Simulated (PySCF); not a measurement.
Isomers of C4H13NOSi, one GFN2-xTB conformer each. Single-point energies are computed at PBE0/pcSseg-1 (PySCF, gas phase, no added dispersion term), electronic only.

```
             SMILES  GFN2-xTB relative energy (kJ/mol)
       CCCN[SiH2]OC                                0.0
   CC(C)(CN)[SiH2]O                               97.5
       CNCCC[SiH2]O                               81.5
     CCN(C)[SiH2]OC                                0.7
CC(C)(C)[Si@@H](N)O                               17.2
       CCOC[SiH2]NC                              180.5
     CN[Si@H](C)COC                              211.1
CC[C@@H](N)C[SiH2]O                               87.2
       CN[SiH2]CCCO                              181.9
    CC[Si@](C)(N)OC                               83.1
     CCO[Si@H](N)CC                               42.0
```

Conformers: `[CH3:1][CH2:2][CH2:3][NH:4][SiH2:5][O:6][CH3:7]` with C1–C2–C3–N4 -62°, C2–C3–N4–Si5 -81°, C3–N4–Si5–O6 172°, N4–Si5–O6–C7 175°; `[CH3:1][C:2]([CH3:3])([CH2:4][NH2:5])[SiH2:6][OH:7]` with C1–C2–C4–N5 171°, C2–C4–N5–H 55° and 174°, C1–C2–Si6–O7 179°, C2–Si6–O7–H 167°; `[CH3:1][NH:2][CH2:3][CH2:4][CH2:5][SiH2:6][OH:7]` with C1–N2–C3–C4 169°, N2–C3–C4–C5 46°, C3–C4–C5–Si6 45°, C4–C5–Si6–O7 -72°, C5–Si6–O7–H 18°; `[CH3:1][CH2:2][N:3]([CH3:4])[SiH2:5][O:6][CH3:7]` with C1–C2–N3–C4 75°, C2–N3–Si5–O6 -171°, N3–Si5–O6–C7 178°; `[CH3:1][C:2]([CH3:3])([CH3:4])[Si@@H:5]([NH2:6])[OH:7]` with C2–Si5–N6–H -55° and 171°, C2–Si5–O7–H -63°; `[CH3:1][CH2:2][O:3][CH2:4][SiH2:5][NH:6][CH3:7]` with C1–C2–O3–C4 180°, C2–O3–C4–Si5 178°, O3–C4–Si5–N6 58°, C4–Si5–N6–C7 180°; `[CH3:1][NH:2][Si@H:3]([CH3:4])[CH2:5][O:6][CH3:7]` with C1–N2–Si3–C4 -59°, N2–Si3–C5–O6 -60°, Si3–C5–O6–C7 -178°; `[CH3:1][CH2:2][C@@H:3]([NH2:4])[CH2:5][SiH2:6][OH:7]` with C1–C2–C3–N4 62°, C2–C3–N4–H 64° and -177°, C2–C3–C5–Si6 67°, C3–C5–Si6–O7 -90°, C5–Si6–O7–H -179°; `[CH3:1][NH:2][SiH2:3][CH2:4][CH2:5][CH2:6][OH:7]` with C1–N2–Si3–C4 -49°, N2–Si3–C4–C5 -160°, Si3–C4–C5–C6 -179°, C4–C5–C6–O7 -177°, C5–C6–O7–H -55°; `[CH3:1][CH2:2][Si@:3]([CH3:4])([NH2:5])[O:6][CH3:7]` with C1–C2–Si3–C4 -53°, C2–Si3–N5–H 53° and -171°, C2–Si3–O6–C7 59°; `[CH3:1][CH2:2][O:3][Si@H:4]([NH2:5])[CH2:6][CH3:7]` with C1–C2–O3–Si4 134°, C2–O3–Si4–N5 62°, O3–Si4–N5–H -177° and 47°, O3–Si4–C6–C7 -61°.

What does PBE0/pcSseg-1 give for the same structures?

```
             SMILES  PBE0/pcSseg-1 E (Eh)  PBE0/pcSseg-1 (kJ/mol)  GFN2-xTB (kJ/mol)  point group
    CC[Si@](C)(N)OC            -579.29439                     0.0               83.1           C1
CC(C)(C)[Si@@H](N)O            -579.29436                     0.1               17.2           C1
     CCO[Si@H](N)CC            -579.28075                    35.8               42.0           C1
CC[C@@H](N)C[SiH2]O            -579.25107                   113.7               87.2           C1
       CNCCC[SiH2]O            -579.25009                   116.3               81.5           C1
       CCCN[SiH2]OC            -579.24966                   117.4                0.0           C1
   CC(C)(CN)[SiH2]O            -579.24655                   125.6               97.5           C1
     CCN(C)[SiH2]OC            -579.24078                   140.8                0.7           C1
     CN[Si@H](C)COC            -579.21786                   200.9              211.1           C1
       CN[SiH2]CCCO            -579.21767                   201.4              181.9           C1
       CCOC[SiH2]NC            -579.20700                   229.4              180.5           C1
```

GFN2-xTB puts CCCN[SiH2]OC lowest instead; measured from each level's own lowest isomer, the values differ by up to 140.1 kJ/mol (CCN(C)[SiH2]OC: 0.7 against 140.8). As drawn, the lowest has an Si–O bond, which the highest lacks. Neighbours about 10 kJ/mol apart or less (CC[Si@](C)(N)OC and CC(C)(C)[Si@@H](N)O; CC[C@@H](N)C[SiH2]O and CNCCC[SiH2]O; CNCCC[SiH2]O and CCCN[SiH2]OC; CCCN[SiH2]OC and CC(C)(CN)[SiH2]O; others) can change places with a better method, another conformer or zero-point energy.

Which frontier levels, dipoles and rotational constants go with these structures?

| SMILES | HOMO (eV, PBE0/pcSseg-1) | LUMO (eV) | dipole (D) | A, B, C (MHz) |
| --- | --- | --- | --- | --- |
| CC[Si@](C)(N)OC | -7.10 | 1.13 | 1.21 | 2131, 1724, 1431 |
| CC(C)(C)[Si@@H](N)O | -7.28 | 0.99 | 1.66 | 2766, 1678, 1421 |
| CCO[Si@H](N)CC | -7.24 | 1.22 | 1.34 | 2349, 1557, 1058 |
| CC[C@@H](N)C[SiH2]O | -6.61 | 0.68 | 1.74 | 3260, 1170, 952.0 |
| CNCCC[SiH2]O | -7.23 | 1.00 | 3.79 | 2926, 1515, 1114 |
| CCCN[SiH2]OC | -6.60 | 0.71 | 0.67 | 5076, 904.4, 845.8 |
| CC(C)(CN)[SiH2]O | -6.46 | 0.58 | 1.77 | 2346, 1910, 1413 |
| CCN(C)[SiH2]OC | -6.17 | 0.89 | 0.51 | 4800, 1126, 997.6 |
| CN[Si@H](C)COC | -6.46 | 1.37 | 0.78 | 3295, 1145, 906.7 |
| CN[SiH2]CCCO | -6.65 | 0.96 | 2.39 | 6093, 699.3, 648.1 |
| CCOC[SiH2]NC | -6.52 | 1.01 | 0.94 | 4178, 897.7, 780.6 |

As an exercise, what shares would exp(−E/RT) give at 298.15 K from these electronic energies alone (no entropy, no degeneracies)?

RT = 2.479 kJ/mol: CC[Si@](C)(N)OC 50.7 %, CC(C)(C)[Si@@H](N)O 49.3 %, CCO[Si@H](N)CC under 0.1 %, CC[C@@H](N)C[SiH2]O under 0.1 %, CNCCC[SiH2]O under 0.1 %, CCCN[SiH2]OC under 0.1 %, CC(C)(CN)[SiH2]O under 0.1 %, CCN(C)[SiH2]OC under 0.1 %, CN[Si@H](C)COC under 0.1 %, CN[SiH2]CCCO under 0.1 %, CCOC[SiH2]NC under 0.1 %.

Timing: 11 timed runs behind this (PBE0/pcSseg-1 NMR shielding; inputs of 20 atoms) took 34 to 73 s of wall time each (median 55 s), on one thread of various Arm Neoverse and Intel Xeon processors. The hosts were shared, so the times are rough.
